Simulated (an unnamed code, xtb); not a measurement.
**FHNOSi+: which of two structures lies lower**

We compare a, the triplet with the links of `O=[N+]=[SiH]F`, with b, a singlet given by its coordinates. Both are gas-phase species (loosely bound parts included), relaxed with BLYP-D3(BJ)/def2-SVP.

a (Å):

```tsv
atom	x (Å)	y (Å)	z (Å)
F	0.3497	1.1790	1.1879
N	-0.7277	-0.0043	-1.0224
O	-1.1069	-0.4971	-2.0489
Si	0.6146	0.8350	-0.3369
H	1.8933	1.2404	-0.9677
```

b (Å):

```xyz
5

F     0.4477   -5.1001   -1.6008
N     0.4563   -2.1200   -3.4546
O     1.0935   -3.1692   -3.3939
Si    1.4832   -3.8956   -1.3528
H     0.3269   -1.8876   -4.4886
```

Close contacts (Å): F1–Si4 1.61, N2–O3 1.23, O3–Si4 2.20, N2–H5 1.07.

Task: Estimate E(b) − E(a) at the level CCSD(T)/def2-TZVPP.

Result: Calculated at CCSD(T)/def2-TZVPP: E(b) − E(a) = −0.660 eV, so structure b lies lower.

The same difference at several levels:

```tsv
level	geometry	E(b) − E(a) (eV)	departure from the last row (eV)	job, with rough time for the two
BLYP-D3(BJ)/def2-SVP	BLYP-D3(BJ)/def2-SVP	−0.436	+0.224	optimisation, 2.8 min
HF/def2-TZVPP	BLYP-D3(BJ)/def2-SVP	+0.137	+0.797	part of the CCSD(T) run
MP2/def2-TZVPP	BLYP-D3(BJ)/def2-SVP	−0.614	+0.046	part of the CCSD(T) run
CCSD(T)/def2-TZVPP	BLYP-D3(BJ)/def2-SVP	−0.660		single point, 7.3 min
```

HF/def2-TZVPP puts the two in the other order. The largest departure from CCSD(T)/def2-TZVPP is that of HF/def2-TZVPP, 0.797 eV. The closed-shell reference of b is unstable towards spin breaking, so its energies are less sure. Levels run at GFN2-xTB geometries aren't shown. The triplet state of a needn't be its ground state.

With harmonic frequencies from BLYP-D3(BJ)/def2-SVP (ideal gas, rigid rotor, one conformer each, 298.15 K, 1 atm): on the last row, ΔE + ΔZPE = −0.608 eV. A mode under 50 cm⁻¹ makes harmonic enthalpies and free energies unreliable, so none is given.

Open shells are spin-unrestricted. The correlated steps freeze 8 core orbitals. ΔG holds the spin degeneracy. Run with the unnamed code; the last row on 1 thread of AMD EPYC (Zen 3) on a shared host.

10 timed runs behind this (inputs of 5 atoms), on one thread of AMD EPYC (Zen 3). The machines were shared, so the times are rough. The unnamed code was a development build.
